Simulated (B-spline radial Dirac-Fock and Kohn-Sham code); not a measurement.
# Binding energies of Np⁴⁺ at several levels of theory

System: the Np⁴⁺ ion in the configuration 1s2 2s2 2p6 3s2 3p6 3d10 4s2 4p6 4d10 4f14 5s2 5p6 5d10 5f3 6s2 6p6.

The density-functional columns are spherical, spin-unpolarised Dirac-Kohn-Sham results without Breit or QED terms: −ε is minus the orbital energy of the initial state and ΔSCF the difference of two total energies. The reference in the last column comes from multi-electron Dirac-Fock with separately optimised hole states, Breit and Lamb-shift corrections added in first order. All numbers are from a radial B-spline solver, in eV; a selection of levels is shown. For the 1s level of heavy atoms much of the gap between ΔSCF and the reference is the Breit and QED part, -764.5 eV here; for other levels the error of the functional can be larger.

```csv
level,LDA −ε,LDA ΔSCF,PBE −ε,PBE ΔSCF,Dirac-Fock
K (1s),118687.6,119473.1,118774.2,119562.9,118711.8
L1 (2s),22294.2,22446.8,22308.4,22460.6,22481.1
L2 (2p1/2),21537.1,21737.2,21544.3,21744.3,21648.8
L3 (2p3/2),17502.7,17657.2,17505.7,17659.9,17657.8
M1 (3s),5678.1,5725.6,5681.9,5729.2,5796.8
M2 (3p1/2),5327.3,5378.8,5328.9,5380.3,5420.8
M3 (3p3/2),4395.3,4439.4,4395.8,4439.8,4490.7
M4 (3d3/2),3830.3,3883.5,3830.1,3883.2,3900.7
M5 (3d5/2),3642.1,3692.8,3641.8,3692.5,3715.6
N1 (4s),1485.3,1507.4,1487.2,1509.2,1556.7
N2 (4p1/2),1325.7,1347.9,1326.5,1348.7,1386.3
N3 (4p3/2),1081.1,1101.3,1081.9,1102.1,1140.3
N4 (4d3/2),824.2,844.6,824.4,844.7,868.4
N5 (4d5/2),779.4,799.2,779.5,799.3,823.4
N6 (4f5/2),441.4,462.0,440.9,461.6,464.0
N7 (4f7/2),429.6,449.9,429.1,449.5,452.5
O1 (5s),363.3,375.3,363.0,375.0,391.3
O2 (5p1/2),300.4,312.0,299.9,311.6,322.4
O3 (5p3/2),241.2,252.0,241.2,251.9,264.0
O4 (5d3/2),148.3,158.4,148.2,158.2,159.6
O5 (5d5/2),139.5,149.3,139.4,149.2,150.8
"O6,7 (5f)",41.48,49.23,41.22,48.96,46.40
P1 (6s),86.79,93.99,86.45,93.63,96.01
P2 (6p1/2),67.74,74.48,67.40,74.11,72.93
P3 (6p3/2),57.00,63.14,56.76,62.89,61.80
```

Question: Order the estimates of the K (1s) level by their distance from the Dirac-Fock value, nearest first.
A. LDA ΔSCF
B. PBE −ε
C. PBE ΔSCF
D. LDA −ε

Answer: D (24.2 eV), B (62.4 eV), A (761.3 eV), C (851.1 eV).

An eigenvalue near the reference for a deep level is a cancellation of errors: it lacks relaxation, carries self-interaction and omits Breit and QED terms.

Values without a named source are computed, but for edge energies of neutral atoms, which are taken from tables.
